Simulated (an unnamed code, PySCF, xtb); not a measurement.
Pulling on the Be1–H2 bond in BeH2Se (SMILES [BeH][SeH]) (multiplicity 1 held, fragments rigid). Energies count from the point at 1.326 Å.
Geometry at that point (charge 0, multiplicity 1):
```json
[
 {"atom": "Be", "x (Å)": "-0.6897", "y (Å)": "-0.7607", "z (Å)": "-1.4180"},
 {"atom": "H", "x (Å)": "-1.2093", "y (Å)": "-1.3411", "z (Å)": "-2.4906"},
 {"atom": "Se", "x (Å)": "0.0918", "y (Å)": "0.1603", "z (Å)": "0.2240"},
 {"atom": "H", "x (Å)": "0.8465", "y (Å)": "-1.0648", "z (Å)": "0.5466"}
]
```

Restricted levels (R-, RO-) in cc, def2 and unpolarised 6-31G sets keep to the state of the molecule at rest. Unrestricted levels (U-) break spin symmetry where that is lower. Active spaces are followed from a long bond inwards. Curves can end on different states.

Frozen-core correlation. Filled d and f shells under p-block atoms count as core. Rows in LANL2DZ carry no dispersion term and start afresh at each structure. LANL2DZ brings its own core potentials from Na on.

Programs: the unnamed code with Gaussian orbitals; PySCF for LANL2DZ rows; xtb for the GFN methods. Values without a source in brackets are computed. The GFN methods have no spin term and hold the electronic entropy of 300 K.

```json
[
 {"level": "GFN2-xTB", "energy at R = 4.242 Å (eV)": "5.051"},
 {"level": "R-HF/aug-cc-pVTZ", "energy at R = 4.242 Å (eV)": "6.506"},
 {"level": "U-HF/aug-cc-pVTZ", "energy at R = 4.242 Å (eV)": "3.200"},
 {"level": "R-BP86/LANL2DZ", "energy at R = 4.242 Å (eV)": "5.057"},
 {"level": "U-wB97X-V/aug-cc-pVTZ", "energy at R = 4.242 Å (eV)": "4.171"},
 {"level": "R-MP2/aug-cc-pVTZ", "energy at R = 4.242 Å (eV)": "5.471"},
 {"level": "R-CCSD(T)/aug-cc-pVTZ", "energy at R = 4.242 Å (eV)": "3.816"},
 {"level": "CASSCF(2,2)/aug-cc-pVTZ", "energy at R = 4.242 Å (eV)": "3.549"},
 {"level": "FIC-MRCISD+Q on CASSCF(2,2)/aug-cc-pVTZ", "energy at R = 4.242 Å (eV)": "(withheld)"}
]
```

On a bond stretched this far restricted coupled cluster ends too high or turns over, so the R-CCSD(T) value at 4.242 Å shows a failure of the method and is not the bond's true energy.

Q: Some entries are withheld; supply them.

A: 
- FIC-MRCISD+Q on CASSCF(2,2)/aug-cc-pVTZ, energy at R = 4.242 Å (eV): 4.072

Doubts at one or more of the structures used: a restricted determinant that unrestricted orbitals would lower (R-HF/aug-cc-pVTZ, R-MP2/aug-cc-pVTZ, R-CCSD(T)/aug-cc-pVTZ); a spin-contaminated determinant (U-HF/aug-cc-pVTZ, U-wB97X-V/aug-cc-pVTZ); other coupled-cluster roots lie near (R-CCSD(T)/aug-cc-pVTZ); T1 above 0.05 (R-CCSD(T)/aug-cc-pVTZ).
